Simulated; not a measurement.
# Worked example: C3H4 + Ge(NH2)4 → C2H3N + Ge(CH3)(NH2)3

Gas-phase species: C3H4 (propyne) `C#CC`, singlet; Ge(NH2)4, singlet; C2H3N `C#CN`, singlet; Ge(CH3)(NH2)3, singlet. The partners trade CH3 for NH2: C–CH3 and Ge–NH2 bonds give way to C–NH2 and Ge–CH3.

Shapes, held fixed at every level: PBE0-D4/def2-TZVP. Flexible molecules stand in one conformer, not always the lowest. Programs: an electronic-structure code. Electronic energies: no zero-point or thermal term.

At CCSD(T)/def2-TZVPP; 1 Eh = 2625.50 kJ/mol:

```
      species   energy (Eh)
         C3H4   -116.437202
     Ge(NH2)4  -2299.192539
        C2H3N   -132.461156
Ge(CH3)(NH2)3  -2283.142270
```

Q: Work out ΔE of the reaction at this level.

A: 
1. Products less reactants: (-132.461156) + (-2283.142270) − [(-116.437202) + (-2299.192539)] = 0.026315 Eh = +69.1 kJ/mol.

Other levels give +52.6 (PBE-D4/def2-TZVPP) to +74.4 kJ/mol (HF/def2-TZVPP). No measured value is set beside it here. Relativity is left out for Ge. Outer-core shells of Ge are correlated, in sets that cover them unevenly.

Cost: 27 timed runs behind this (inputs of 6 to 14 atoms) took 0.6 s to 2.4 min of wall time each (median 8 s), on 2 to 4 threads of AMD EPYC 7R13 or Arm Neoverse V1 (where recorded), plus one NVIDIA H100 GPU for 13 of the runs. Some hosts and some GPUs were shared with other jobs. The program was a development build.
